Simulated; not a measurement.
All values below come from CAM-B3LYP-D3(BJ)/def2-SVPD // PBE0-D3(BJ)/def2-SVP run with an electronic-structure code. Isolated molecules, 0 K electronic values unless said otherwise.

Reference species: B20 double ring (neutral, multiplicity 1).

```
Quantity         Result
-------------  --------
dipole moment    0.00 D
HOMO           -6.97 eV
```

Changed species: B12 (quasi-planar).

Q: What does the change do to the dipole moment and HOMO?

A: the dipole moment increases by 1.91 D, to 1.91 D; the HOMO decreases by 1.44 eV, to -8.41 eV.
